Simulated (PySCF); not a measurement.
A species of formula C5H13NSSi has this rotational fingerprint, computed with PBE0/pcSseg-1 in PySCF (dipole) on a GFN2-xTB geometry, gas phase:

```
Rotational constants : A = 2695, B = 723.7, C = 635.2 MHz
Dipole components    : |μa| = 1.56 D, |μb| = 1.21 D, |μc| = 0.76 D
Inertial defect      : -90.29 u·Å²
κ                    : -0.91
```

Task: Which structure is it? (One computed conformer of each.)
A. `[CH2:1]=[C:2]([S:3][CH3:4])[C@H:5]([CH3:6])[SiH2:7][NH2:8]` with C1–C2–S3–C4 10°, C1–C2–C5–C6 41°, C2–C5–Si7–N8 -45°, C5–Si7–N8–H -172° and -30°
B. `[CH2:1]=[C:2]([CH3:3])[CH2:4][N:5]([CH3:6])[SiH2:7][SH:8]` with C1–C2–C4–N5 117°, C2–C4–N5–C6 -66°, C4–N5–Si7–S8 28°, N5–Si7–S8–H 64°
C. `[CH2:1]=[CH:2][CH2:3][CH2:4][N:5]([CH3:6])[SiH2:7][SH:8]` with C1–C2–C3–C4 75°, C2–C3–C4–N5 67°, C3–C4–N5–C6 -81°, C4–N5–Si7–S8 39°, N5–Si7–S8–H 60°
D. `[H]/[N:8]=[CH:7]\[C:4]([SiH2:3][S:2][CH3:1])([CH3:5])[CH3:6]` with C1–S2–Si3–C4 -178°, S2–Si3–C4–C5 -62°, Si3–C4–C7–N8 99°
E. `[H]/[N:4]=[C:3](/[CH2:2][CH3:1])[CH2:5][CH2:6][S:7][SiH3:8]` with C1–C2–C3–N4 4°, C2–C3–C5–C6 -116°, C3–C5–C6–S7 67°, C5–C6–S7–Si8 -94°
F. `[CH3:1][N:2]([CH2:3][CH:4]1[CH2:5][CH2:6]1)[SiH2:7][SH:8]` with C1–N2–C3–C4 -78°, N2–C3–C4–C5 -86°, C1–N2–Si7–S8 -32°, N2–Si7–S8–H 87°

Result: C. It is C=CCCN(C)[SiH2]S, a near-prolate asymmetric top, point group C1. The candidates at the same level (rigid rotor, commonest isotopes):

```csv
SMILES,A (MHz),B (MHz),C (MHz),μa (D),μb (D),μc (D),Δ (u·Å²),point group,rotor
C=C(SC)[C@H](C)[SiH2]N,1901,1009,796.3,0.63,0.74,0.25,-132.32,C1,asymmetric top
C=C(C)CN(C)[SiH2]S,2102,887.6,739.5,1.26,1.45,0.26,-126.44,C1,asymmetric top
[H]/N=C(/CC)CCS[SiH3],1798,979.4,804.0,0.01,1.48,0.52,-168.61,C1,asymmetric top
[H]/N=C\C(C)(C)[SiH2]SC,2762,761.9,707.0,1.97,0.36,0.01,-131.51,C1,near-prolate asymmetric top
C=CCCN(C)[SiH2]S,2695,723.7,635.2,1.56,1.21,0.76,-90.29,C1,near-prolate asymmetric top
CN(CC1CC1)[SiH2]S,3216,679.3,607.8,2.25,0.64,1.13,-69.59,C1,near-prolate asymmetric top
```

`[H]/N=C(/CC)CCS[SiH3]` has B 35 % too high; `[H]/N=C\C(C)(C)[SiH2]SC` has C 11 % too high; `C=C(SC)[C@H](C)[SiH2]N` has B 39 % too high; `CN(CC1CC1)[SiH2]S` has A 19 % too high; `C=C(C)CN(C)[SiH2]S` has B 23 % too high. No structure here is proved a minimum.

Time and hardware: 6 timed runs behind this (PBE0/pcSseg-1 NMR shielding; inputs of 21 atoms) took 41 s to 1.8 min of wall time each (median 99 s), on one thread of various Arm Neoverse and Intel Xeon processors. The hosts were shared, so the times are rough.
